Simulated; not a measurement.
P II, 14 electrons, occupied as [Ne] 3s2 3p2 (the NIST ground configuration).

Method: non-relativistic Kohn-Sham, PBE, spin-polarised, spherical densities, point nucleus; open shells are filled with parallel spins first; computed with a radial shooting solver on a logarithmic mesh with Libxc functionals.

Energy parts (eV):
part                      energy
total                  -9271.681
kinetic                 9259.564
electron-nucleus      -21936.042
Hartree                 4022.348
exchange-correlation    -617.551

Orbitals (lengths in bohr, moments of r in powers of bohr; <r^-3> diverges for s and p1/2; r(90%) holds 90 % of the orbital's charge):
orbital,occ.,eigenvalue (eV),<r^4>,<r^-3>,r(90%)
1s up,1,-2088.532,0.0005459,-,0.186
1s down,1,-2088.293,0.0005457,-,0.186
2s up,1,-183.5990,0.1929,-,0.819
2s down,1,-183.3479,0.1921,-,0.819
2p up,3,-135.1104,0.1924,62.82,0.812
2p down,3,-134.7694,0.1910,62.76,0.811
3s up,1,-24.0502,23.71,-,2.73
3s down,1,-21.8077,24.81,-,2.76
3p up,2,-15.0290,47.63,4.575,3.25
3p down,0,-12.8663,54.77,4.511,3.37
3d up,0,-4.3679,481.6,0.1253,5.82

The highest occupied level is 3p up at -15.029 eV. The spin density at the nucleus is -0.2304 e/bohr^3 (1s -0.1498, 2s 0.0760, 3s -0.1566), a Fermi contact field of -12.1 T.

Cost: the calculation behind this needed 0.16 s of wall time on one thread (processor not recorded).
